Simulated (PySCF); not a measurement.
Species: C3H6F2Ge.
Bonds: C1–C2 (double), C2–Ge3, C2–C4, C4–F5, C4–F6. Hydrogens: H7, H8 on C1; H9, H10, H11 on Ge3; H12 on C4.

Method: PBE0-D3(BJ)/def2-SVP geometry optimisation, gas phase (PySCF 2.14.0).

Problem. List the bond lengths, angles and torsions at this level.

Solution. 
```json
{"bond": "C1=C2", "length (pm)": "133.6"}
{"bond": "C2–Ge3", "length (pm)": "195.7"}
{"bond": "C2–C4", "length (pm)": "149.6"}
{"bond": "C4–F5, C4–F6", "length (pm)": "135.5"}
{"bond": "C1–H7", "length (pm)": "109.4"}
{"bond": "C1–H8", "length (pm)": "109.7"}
{"bond": "Ge3–H9, Ge3–H10, Ge3–H11", "length (pm)": "153.7"}
{"bond": "C4–H12", "length (pm)": "110.5"}
```

Bonds in one row agree within 1 pm and their mean is given. A selection of angles:
```json
{"angle": "C2–C1–H7", "degrees": "122.2"}
{"angle": "C2–C1–H8", "degrees": "121.5"}
{"angle": "H7–C1–H8", "degrees": "116.4"}
{"angle": "C1–C2–Ge3", "degrees": "122.4"}
{"angle": "C1–C2–C4", "degrees": "120.0"}
{"angle": "Ge3–C2–C4", "degrees": "117.7"}
{"angle": "C2–Ge3–H9", "degrees": "106.8"}
{"angle": "C2–Ge3–H10", "degrees": "110.4"}
{"angle": "H9–Ge3–H10", "degrees": "110.3"}
{"angle": "C2–C4–F5", "degrees": "110.0"}
{"angle": "C2–C4–H12", "degrees": "113.0"}
{"angle": "F5–C4–F6", "degrees": "106.9"}
{"angle": "F5–C4–H12", "degrees": "108.2"}
```

Torsions: C1–C2–C4–F5 -131° (anticlinal). The mirror-image conformer, all signs reversed, is as good.

The 2 C–C bonds span 1.336 Å (C1=C2, drawn double) to 1.496 Å (C2–C4, drawn single), a spread of 0.160 Å. Of the pairs four or more bonds apart, H8···H12 is among the closest relative to their van der Waals radii: 2.36 Å, 98 % of the sum of Bondi's values. Ge3 (germanium bonded to C and 3 H) is tetrahedral (angles from 106.8° to 110.4°).

Point group: C1 (no symmetry element, even within 0.4 Å). Whether it is a minimum is left open (no frequencies). One conformer, not necessarily the lowest.

Timing: the PBE0-D3(BJ)/def2-SVP geometry optimisation behind this (12 atoms in its input) took 65 s of wall time on one thread of Arm Neoverse V1, with a peak memory of 0.52 GiB. The host was shared, so the time is rough.
